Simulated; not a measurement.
Species: I4+. Configuration: [Kr] 4d10 5s2 5p1.

Method: scalar-relativistic Kohn-Sham, PBE, spin-polarised, spherical densities, finite nucleus; open shells are filled with parallel spins first (spin-orbit coupling, left out, can overturn this in heavy ions); Fermi nuclear charge, rms radius 4.75 fm; computed with a radial shooting solver on a logarithmic mesh with Libxc functionals.

Energy parts (eV):
| part | energy |
|---|---|
| total | -193541.228 |
| kinetic | 203145.287 |
| electron-nucleus | -466081.544 |
| Hartree | 74283.409 |
| exchange-correlation | -4888.381 |

Orbitals (lengths in bohr, moments of r in powers of bohr; <r^-3> diverges for s and p1/2; r(max) is where P^2 peaks):
orbital  occ.  eigenvalue (eV)  <r^-3>     <r^2>   r(max)
1s up       1        -33028.69       -  0.001005  0.01754
1s down     1        -33028.64       -  0.001005  0.01754
2s up       1        -5141.788       -   0.01619  0.09912
2s down     1        -5141.768       -   0.01619  0.09912
2p up       3        -4619.863    5772   0.01282  0.07948
2p down     3        -4619.824    5772   0.01282  0.07948
3s up       1        -1074.125       -    0.1127   0.2856
3s down     1        -1074.085       -    0.1127   0.2856
3p up       3        -904.9605    1103    0.1130   0.2794
3p down     3        -904.9140    1103    0.1129   0.2794
3d up       5        -651.5820   152.0   0.09854   0.2317
3d down     5        -651.5380   152.0   0.09854   0.2317
4s up       1        -225.7153       -    0.6173   0.6803
4s down     1        -225.6117       -    0.6171   0.6803
4p up       3        -172.6431   215.8    0.7120   0.7146
4p down     3        -172.5288   215.9    0.7111   0.7147
4d up       5         -95.1236   22.59    0.9732   0.7768
4d down     5         -94.9286   22.67    0.9670   0.7767
5s up       1         -58.0112       -     3.564    1.633
5s down     1         -56.9111       -     3.554    1.624
5p up       1         -45.2029   31.77     4.617    1.842
5p down     0         -44.0501   31.89     4.636    1.836

The highest occupied level is 5p up at -45.203 eV. The spin density at the nucleus is -1.350 e/bohr^3 (1s -0.214, 2s 0.063, 3s 0.040, 4s 0.065, 5s -1.304). The electron density at the nucleus is 2.571e+05 e/bohr^3 (large components only). For comparison, the ionisation energy in NIST's Atomic Spectra Database is 51.52 eV (measured). In exact Kohn-Sham theory the highest level is minus the ionisation energy, but local and semilocal functionals leave it too shallow, through self-interaction and a potential that decays too fast; potentials with the right tail come closer.

The calculation behind this took 0.27 s of wall time on one thread (processor not recorded).
